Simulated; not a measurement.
Series TiX4: binding per atom (eV) at several levels, gas phase, relaxed structures. Binding counts from free atoms in the multiplicity of their measured ground term, without zero-point energy. Names give formal oxidation states. A dash marks a value that wasn't run or was left out as unsound. The structures are stationary points that may keep the symmetry of their start. Correlated methods freeze inner cores and use unrestricted references for open shells.

| species | state | geometry | PBE-D4/def2-SVP | PBE0-D4/def2-SVP | PBE0-D4/def2-TZVP | MP2/def2-TZVP |
| --- | --- | --- | --- | --- | --- | --- |
| TiBr4 | singlet | PBE0-D4/def2-SVP | 3.50 | 3.18 | 3.18 | 3.36 |
| TiH4 | singlet | B3LYP-D4/def2-TZVP | 2.22 | 2.03 | 2.05 | 1.89 |
| TiCl4 | singlet | PBE-D4/def2-SVP | 3.96 | 3.61 | 3.62 | – |
| TiF4 | singlet | PBE-D4/def2-SVP | 5.40 | 4.88 | 4.84 | 5.09 |
| Ti(OH)4 (TiO4H4) | singlet | PBE-D4/def2-SVP | 4.49 | 4.20 | 4.19 | – |
| Ti(NCO)4 (TiC4N4O4) | singlet | PBE-D4/def2-SVP | 6.32 | 5.85 | 5.77 | 5.83 |
| Ti(NMe2)4 (C8H24N4Ti) | singlet | r2SCAN-D4/def2-SVP | 4.14 | 4.05 | 4.00 | 3.88 |

Timing: 49 timed runs behind this (inputs of 5 to 37 atoms) needed 0.25 to 82 s of wall time each (median 6 s), on 2 to 4 threads of various AMD EPYC, Arm Neoverse and Intel Xeon processors, plus one NVIDIA H100 GPU for 14 of the runs. The hosts and some GPUs were shared, so the times are rough. The program was a development build.
